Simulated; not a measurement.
Results of a calculation; reference values are marked as such.
Initial-state core-level shifts of the einsteinium ion Es+ when its valence configuration changes from [Rn] 5f11 7s1. Level of theory: Dirac Kohn-Sham, BLYP, spin-unpolarised, spherical densities, point nucleus; open shells fill j = l - 1/2 first (a radial shooting solver on a logarithmic mesh with Libxc functionals). Shifts are changes of the shell-averaged eigenvalues in eV (positive: less bound).

| valence | 1s | 3d | 4p | 4d |
|---|---|---|---|---|
| 5f11 7p1 | -1.142 | -1.123 | -1.126 | -1.126 |
| 5f10 6d1 7s1 | -4.777 | -5.331 | -5.327 | -5.325 |
| 5f11 6d1 | +0.955 | +0.989 | +0.987 | +0.989 |
| 5f10 6d1 7p1 | -5.866 | -6.408 | -6.406 | -6.405 |
| 5f9 6d2 7s1 | -9.834 | -11.057 | -11.021 | -11.016 |
| 5f10 7s2 | -6.177 | -6.779 | -6.766 | -6.767 |
| 5f10.5 7s1 7p0.5 | -3.548 | -3.823 | -3.822 | -3.823 |
| 5f11.5 7p0.5 | +2.115 | +2.372 | +2.375 | +2.376 |
| 5f10 7s1 7p1 | -7.292 | -7.884 | -7.873 | -7.874 |

Run times: 10 timed runs behind this took 0.16 to 0.18 s of wall time each (median 0.17 s), on one thread (processor not recorded).
